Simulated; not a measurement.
Results of a calculation; reference values are marked as such.
Species: No III. Configuration: [Rn] 5f14 (the NIST ground configuration).

Level of theory: non-relativistic Kohn-Sham, PBEsol, spin-polarised, spherical densities, point nucleus; relativity is left out, which matters for an element this heavy (a radial shooting solver on a logarithmic mesh with Libxc functionals).

Energy parts (hartree):
| part | energy |
|---|---|
| total | -32788.1154 |
| kinetic | 32781.6364 |
| electron-nucleus | -77796.0645 |
| Hartree | 12736.9760 |
| exchange-correlation | -510.6633 |

Orbitals (lengths in bohr, moments of r in powers of bohr):
| orbital | occ. | eigenvalue (hartree) | <1/r> |
|---|---|---|---|
| 1s | 2 | -4573.177 | 101.4 |
| 2s | 2 | -810.0055 | 24.16 |
| 2p | 6 | -786.5116 | 24.21 |
| 3s | 2 | -211.0936 | 9.601 |
| 3p | 6 | -199.3163 | 9.574 |
| 3d | 10 | -177.2854 | 9.539 |
| 4s | 2 | -56.13019 | 4.439 |
| 4p | 6 | -50.48901 | 4.370 |
| 4d | 10 | -39.90904 | 4.236 |
| 4f | 14 | -25.08031 | 4.035 |
| 5s | 2 | -12.48664 | 2.126 |
| 5p | 6 | -10.15854 | 2.037 |
| 5d | 10 | -6.00682 | 1.839 |
| 5f | 14 | -1.06171 | 1.366 |
| 6s | 2 | -1.96801 | 0.8670 |
| 6p | 6 | -1.34434 | 0.7609 |

The highest occupied level is 5f at -28.891 eV. The density falls to 0.001 e/bohr^3 at r = 3.47 bohr. The electron density at the nucleus is 7.682e+05 e/bohr^3.

The run behind this took 0.3 s of wall time on one thread (processor not recorded).
